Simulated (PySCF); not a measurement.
Excitations are Tamm–Dancoff values on a coarser integration grid. The basis has no diffuse functions, so Rydberg states are missing or too high.

Cartesian coordinates (Å):
SMILES: C(BC)O
```xyz
11

C     -1.6057    -0.0331     0.0437
B     -0.1119    -0.1952     0.4465
C      1.0473     0.2288    -0.4961
O      2.3795     0.0377    -0.0616
H     -2.1007    -1.0118     0.0743
H     -2.1324     0.5671     0.7953
H     -1.7764     0.4106    -0.9395
H      0.1577    -0.6654     1.5252
H      0.8927     1.2934    -0.7471
H      0.9002    -0.2897    -1.4597
H      2.3497    -0.3425     0.8188
```
Charge 0, spin multiplicity 1.

Estimate the total energy, S1 oscillator strength and S1 excitation (TDA) that PBE0-D4/def2-TZVP (PySCF) returns for this input.


* **total energy**: -180.3355 Ha
* **S1 oscillator strength**: 0.033
* **S1 excitation (TDA)**: 5.59 eV
